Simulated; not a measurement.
Reactions of CH$_{7}$BOSi, SMILES `BC[SiH2]O`.

Isolated molecules relaxed with PBE0-D4/def2-TZVP; ΔE leaves out vibrations. CBS: MP2 limit from def2 TZ/QZ plus the TZ coupled-cluster correction, frozen cores. This one scheme is used for every species. DFT in def2-TZVPP. B3LYP here is the variant with VWN-RPA as its local correlation; programs differ in this. One conformer a species, not always the lowest. Close contacts that the SMILES don't draw, and that count in the energies: S···B 2.14 Å in `BCSBO`; H···Al 1.92 Å in `B[S][Al]([F])[F]`.

```json
{"reaction": "`BC[SiH2]O` + `O[SiH](Cl)Cl` → `O[SiH2]O[SiH](Cl)Cl` + `BC`", "CCSD(T)/CBS(def2) (kcal/mol)": "-27.0"}
{"reaction": "`BC[SiH2]O` + `OC(F)Cl` → `BOC(F)Cl` + `C[SiH2]O`", "CCSD(T)/CBS(def2) (kcal/mol)": "-25.6"}
{"reaction": "`BC[SiH2]O` + `N[SiH2][AlH2]` → `O[SiH2]N[SiH2][AlH2]` + `BC`", "CCSD(T)/CBS(def2) (kcal/mol)": "-14.3"}
{"reaction": "`BC[SiH2]O` + `OBS` → `BCSBO` + `O[SiH3]`", "CCSD(T)/CBS(def2) (kcal/mol)": "11.1"}
{"reaction": "`BC[SiH2]O` + `F[SiH3]` → `O[SiH2][SiH2]F` + `BC`", "CCSD(T)/CBS(def2) (kcal/mol)": "?"}
{"reaction": "`BC[SiH2]O` + `[F][Al]([F])[SH]` → `B[S][Al]([F])[F]` + `C[SiH2]O`", "CCSD(T)/CBS(def2) (kcal/mol)": "?"}
{"reaction": "`BC[SiH2]O` + `[SiH3][SiH2]S` → `O[SiH2]S[SiH2][SiH3]` + `BC`", "CCSD(T)/CBS(def2) (kcal/mol)": "?"}
{"reaction": "`BC[SiH2]O` + `C[SiH](O)Cl` → `O[SiH2]C[SiH](O)Cl` + `BC`", "CCSD(T)/CBS(def2) (kcal/mol)": "-2.0"}
{"reaction": "`BC[SiH2]O` + H₂ → `C[SiH2]O` + BH₃", "CCSD(T)/CBS(def2) (kcal/mol)": "1.1"}
{"reaction": "`BC[SiH2]O` + `C=CCN` → `BNCC=C` + `C[SiH2]O`", "CCSD(T)/CBS(def2) (kcal/mol)": "-34.7"}
```

(1) Fill in the missing values. (An estimate is asked.)

Largest T1 diagnostic: 0.015, for `B[S][Al]([F])[F]`.

## Answers

(1) The calculation gave: `BC[SiH2]O` + `F[SiH3]` → `O[SiH2][SiH2]F` + `BC`: +8.5 kcal/mol; `BC[SiH2]O` + `[F][Al]([F])[SH]` → `B[S][Al]([F])[F]` + `C[SiH2]O`: -18.9 kcal/mol; `BC[SiH2]O` + `[SiH3][SiH2]S` → `O[SiH2]S[SiH2][SiH3]` + `BC`: -14.0 kcal/mol.

Wall-clock times of runs on species here (2 to 13 atoms): PBE0-D4/def2-TZVPP single point (24 runs), 0.05 to 8.5 s each on 2 to 4 threads, plus one NVIDIA H100 GPU for 2 of the runs; PBE0-D4/def2-TZVP vibrational analysis (17 runs), 0.15 s to 2.8 min each on 2 to 4 threads. They ran on various AMD EPYC, Arm Neoverse and Intel Xeon processors (where recorded). Some hosts and some GPUs were shared with other jobs. The program was a development build.
